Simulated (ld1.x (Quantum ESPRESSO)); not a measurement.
## tin (Sn) TM: all-electron and pseudo phase curves

ld1.x (Quantum ESPRESSO) 7.5 input, shortened:

```
&input
   title='Sn', zed=50., rel=1, dft='PBE', iswitch=3,
   config='[Kr] 4d10 5s2 5p1.5'
 /
 &inputp
   pseudotype=2, tm=.true., lloc=2,
   nlcc=.false.
 /
3
4S  1  0   2.00   0.00  0.90  0.90  0.0
4P  2  1   6.00   0.00  0.85  0.85  0.0
4D  3  2  10.00   0.00  1.25  1.25  0.0
 &test
   configts(1)='4s2 4p6 4d10 5s2 5p1.5'
 /
```

Occupied shells without a wave of their own: 5p, 5s. They enter only through the test configuration that unscreens the potential.

The phase is arctan(r·u′/u) with u = r·R(r), unwrapped; energies in Ry, scanned from -12 to 5 Ry. A pole is an energy at which the radial function vanishes at the test radius. The pseudo phase is shifted by a multiple of π to meet the all-electron one at the reference energy, and phase errors are pseudo minus all-electron; the curves can meet again beyond the range given. Levels narrower than the energy grid can be missing from the lists of poles.

**Question.** For each channel, where are the poles, and over which energies does the pseudopotential scatter like the atom?

**Answer.**

```csv
channel,radius (bohr),reference energy (Ry),"poles, all-electron","poles, pseudo",unbroken range about the reference energy with phases within 0.05 rad,phase error 1 Ry above the reference energy (rad)
s,1.34,-10.12,-8.71,-8.71,below 2.6,-0.000
p,1.34,-6.87,-4.87,-4.88,the whole range,-0.000
d,1.34,-2.18,1.07,1.07,the whole range,+0.000
```

Phases in the p channel:

```csv
E (Ry),all-electron,pseudo
-12.00,1.229,1.229
-11.76,1.218,1.217
-11.52,1.204,1.204
-11.28,1.189,1.189
-11.04,1.172,1.172
-10.80,1.153,1.152
-10.56,1.130,1.129
-10.32,1.103,1.103
-10.08,1.071,1.071
-9.84,1.032,1.031
-9.60,0.983,0.983
-9.36,0.921,0.921
-9.12,0.840,0.839
-8.88,0.731,0.730
-8.64,0.579,0.578
-8.40,0.367,0.366
-8.16,0.083,0.081
-7.92,-0.255,-0.256
-7.68,-0.579,-0.580
-7.44,-0.839,-0.839
-7.20,-1.028,-1.028
-6.96,-1.163,-1.163
-6.72,-1.262,-1.262
-6.48,-1.336,-1.336
-6.24,-1.393,-1.393
-6.00,-1.439,-1.439
-5.76,-1.476,-1.476
-5.52,-1.508,-1.508
-5.28,-1.534,-1.534
-5.04,-1.557,-1.557
-4.80,-1.577,-1.577
-4.56,-1.594,-1.595
-4.32,-1.610,-1.610
-4.08,-1.625,-1.625
-3.84,-1.638,-1.638
-3.60,-1.650,-1.651
-3.36,-1.662,-1.662
-3.12,-1.672,-1.673
-2.88,-1.683,-1.683
-2.64,-1.692,-1.693
-2.40,-1.702,-1.703
-2.16,-1.711,-1.712
-1.92,-1.720,-1.721
-1.68,-1.729,-1.730
-1.44,-1.738,-1.739
-1.20,-1.746,-1.747
-0.96,-1.755,-1.756
-0.72,-1.763,-1.765
-0.48,-1.772,-1.774
-0.24,-1.780,-1.782
0.00,-1.789,-1.792
0.24,-1.798,-1.801
0.48,-1.808,-1.810
0.72,-1.817,-1.820
0.96,-1.827,-1.830
1.20,-1.837,-1.841
1.44,-1.848,-1.852
1.68,-1.859,-1.864
1.92,-1.871,-1.876
2.16,-1.883,-1.889
2.40,-1.896,-1.903
2.64,-1.910,-1.917
2.88,-1.925,-1.933
3.12,-1.940,-1.950
3.36,-1.957,-1.968
3.60,-1.975,-1.987
3.84,-1.995,-2.009
4.08,-2.017,-2.032
4.32,-2.040,-2.058
4.56,-2.066,-2.086
4.80,-2.094,-2.118
```

Cost: the run behind this took 2 s on one thread (processor not recorded).
